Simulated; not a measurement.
Reactions of `S=C[SiH2][SnH3]`.

Calculated with an electronic-structure code (gas phase, PBE0-D4/def2-TZVP geometries, no zero-point term in ΔE). CBS: MP2 limit from def2 TZ/QZ plus the TZ coupled-cluster correction, frozen cores. This one scheme is used for every species. Functionals use def2-TZVPP. def2 core potentials past Kr. For Sn outer-core shells are correlated without core-valence functions, which leaves a few kJ/mol of doubt a bond. Each species was taken in one conformer, which may not be the lowest.

| reaction | ωB97X-V (kJ/mol) | r2SCAN-D4 (kJ/mol) | CCSD(T)/CBS(def2) (kJ/mol) |
| --- | --- | --- | --- |
| `S=C[SiH2][SnH3]` + `SB(Cl)Cl` → `Cl[SiH2][SnH3]` + `S=CB(S)Cl` | -22 | -19 | -23 |
| `S=C[SiH2][SnH3]` + `[SiH3][AlH][Cl]` → `[SiH3][Al]([Cl])[SnH3]` + `[SiH3]C=S` | -16 | -14 | -18 |
| `S=C[SiH2][SnH3]` + `BC` → `B[CH2][SnH3]` + `[SiH3]C=S` | 22 | 25 | 16 |
| `S=C[SiH2][SnH3]` + `[SiH3]S` → `S=C[SiH2]S` + `[SiH3][SnH3]` | -5 | -3 | -4 |
| `S=C[SiH2][SnH3]` + `CNBN` → `N[SiH2][SnH3]` + `CNBC=S` | 34 | 38 | 34 |
| `S=C[SiH2][SnH3]` + silanol → `[SiH3][O][SnH3]` + `[SiH3]C=S` | -7 | 3 | -4 |
| `S=C[SiH2][SnH3]` + `C[SiH3]` → `[SiH3]C[SiH2]C=S` + `[SnH4]` | 18 | 25 | 25 |
| `S=C[SiH2][SnH3]` + `C=CCC[SiH3]` → `[SiH3]C[SiH2]C=S` + `C=C[CH2][SnH3]` | -12 | -11 | -15 |
| `S=C[SiH2][SnH3]` + `FCCl` → `Cl[CH2][SnH3]` + `F[SiH2]C=S` | -151 | -145 | -164 |
| `S=C[SiH2][SnH3]` + `C=C(F)CF` → `F[SiH2][SnH3]` + `C=C(C=S)CF` | -192 | -198 | -202 |

Largest T1 diagnostic: 0.016, for `CNBC=S`.

Wall times of runs on species here (5 to 15 atoms): PBE0-D4/def2-TZVPP single point (28 runs), 0.6 to 5.5 s each; wB97X-V/def2-TZVPP single point (28 runs), 1.7 to 13 s each; PBE0-D4/def2-TZVP relaxation (27 runs), 2.6 s to 2.7 min each; PBE0-D4/def2-TZVP vibrational analysis (24 runs), 9.5 s to 13 min each. They ran on 2 to 4 threads of various AMD EPYC and Arm Neoverse processors (where recorded). Some hosts were shared, so the times are rough. The program was a development build.
